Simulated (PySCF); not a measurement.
HKO, charge +2, singlet, at a GFN2-xTB geometry of the parent state (such geometries of metal compounds can be far from the true shape) (a state made from the parent by changing its charge); HF/STO-3G run with PySCF.

Here is a job for PySCF.
```python
from pyscf import gto, scf

mol = gto.Mole()
mol.atom = '''
    K    -0.515992   -0.253325   -0.435053
    O     1.047786    0.444316    0.880931
    H     1.421565    1.258641    1.218564
'''
mol.basis = 'sto-3g'
mol.charge = 2
mol.spin = 0
mol.verbose = 4
mol.build()

mf = scf.RHF(mol)
mf.kernel()
```

Output, abridged:

```
PySCF version 2.14.0

[INPUT] verbose = 4
[INPUT] num. atoms = 3
[INPUT] num. electrons = 26
[INPUT] charge = 2
[INPUT] spin (= nelec alpha-beta = 2S) = 0
[INPUT] symmetry False subgroup None
[INPUT] Mole.unit = angstrom
[INPUT] Symbol           X                Y                Z      unit          X                Y                Z       unit  Magmom
[INPUT]  1 K     -0.515992000000  -0.253325000000  -0.435053000000 AA   -0.975083562467  -0.478714870505  -0.822131019670 Bohr   0.0
[INPUT]  2 O      1.047786000000   0.444316000000   0.880931000000 AA    1.980028577154   0.839635552762   1.664718324639 Bohr   0.0
[INPUT]  3 H      1.421565000000   1.258641000000   1.218564000000 AA    2.686368518267   2.378486779149   2.302752225254 Bohr   0.0

nuclear repulsion = 45.0605955868362
number of shells = 11
number of NR pGTOs = 57
number of NR cGTOs = 19
basis = sto-3g
ecp = {}

******** <class 'pyscf.scf.hf.RHF'> ********
method = RHF
initial guess = minao
damping factor = 0
level_shift factor = 0
DIIS = <class 'pyscf.scf.diis.CDIIS'>
diis_start_cycle = 1
diis_space = 8
diis_damp = 0
SCF conv_tol = 1e-09
SCF conv_tol_grad = None
SCF max_cycles = 50
direct_scf = True
direct_scf_tol = 1e-13
Set gradient conv threshold to 3.16228e-05
Initial guess from minao.
init E= -666.807544888056
  HOMO = -0.455409448034489  LUMO = -0.448584137523067  gap/eV = 0.18573
cycle= 1 E= -666.642774059815  delta_E= 0.165  |g|= 0.29  |ddm|= 2.18
  HOMO = -1.34622273143852  LUMO = -0.722372544231075  gap/eV = 16.97583
cycle= 2 E= -666.67262811608  delta_E= -0.0299  |g|= 0.0348  |ddm|= 0.392
  HOMO = -1.2844210890062  LUMO = -0.653286839522504  gap/eV = 17.17404
cycle= 3 E= -666.673442619487  delta_E= -0.000815  |g|= 0.0116  |ddm|= 0.0666
  HOMO = -1.28861432959668  LUMO = -0.655773039326885  gap/eV = 17.22049
cycle= 4 E= -666.673631542436  delta_E= -0.000189  |g|= 0.00679  |ddm|= 0.0335
  HOMO = -1.28930780073009  LUMO = -0.65602054908703  gap/eV = 17.23262
cycle= 5 E= -666.673736891033  delta_E= -0.000105  |g|= 0.00365  |ddm|= 0.0291
  HOMO = -1.28933599858451  LUMO = -0.655922437851393  gap/eV = 17.23606
cycle= 6 E= -666.673776554422  delta_E= -3.97e-05  |g|= 0.000424  |ddm|= 0.0281
  HOMO = -1.28934825104514  LUMO = -0.656062322026738  gap/eV = 17.23259
cycle= 7 E= -666.673776844546  delta_E= -2.9e-07  |g|= 2.88e-05  |ddm|= 0.00228
  HOMO = -1.28935386890204  LUMO = -0.656042064607968  gap/eV = 17.23329
cycle= 8 E= -666.67377684503  delta_E= -4.84e-10  |g|= 3.14e-06  |ddm|= 7.05e-05
  HOMO = -1.28935250934373  LUMO = -0.656044702799194  gap/eV = 17.23318
Extra cycle  E= -666.673776845037  delta_E= -6.37e-12  |g|= 1.08e-06  |ddm|= 5.89e-06
converged SCF energy = -666.673776845037
```
